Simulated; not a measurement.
Correlation energies from several functionals, in hartree. Species: Co4+ [Ar] 3d5; Lr+ [Rn] 5f14 7s2; K4+ [Ne] 3s2 3p3. Calculated with a radial shooting solver on a logarithmic mesh with Libxc functionals: non-relativistic Kohn-Sham, exchange-only PBE, spin-polarised, spherical densities, point nucleus. Every spin shell is full or empty, so the densities are truly spherical. Functionals are evaluated on that one density, not self-consistently.

[
 {"functional": "PW92", "Co4+": "-2.0640", "Lr+": "-11.047", "K4+": "-1.2613"},
 {"functional": "Chachiyo", "Co4+": "-2.0247", "Lr+": "-10.937", "K4+": "-1.2367"},
 {"functional": "PBEsol", "Co4+": "-1.1994", "Lr+": "-7.4052", "K4+": "-0.67426"},
 {"functional": "revTPSS", "Co4+": "-1.0630", "Lr+": "-6.6992", "K4+": "-0.59191"},
 {"functional": "SCAN", "Co4+": "-1.0326", "Lr+": "-6.7287", "K4+": "-0.57388"},
 {"functional": "r2SCAN", "Co4+": "-1.0404", "Lr+": "-6.7333", "K4+": "-0.57967"},
 {"functional": "B95", "Co4+": "-1.2561", "Lr+": "-8.3342", "K4+": "-0.69730"},
 {"functional": "Tao-Mo", "Co4+": "-0.98531", "Lr+": "-6.5353", "K4+": "-0.52688"}
]

Timing: 3 timed runs behind this took 0.1 to 0.29 s of wall time each, on one thread (processor not recorded).
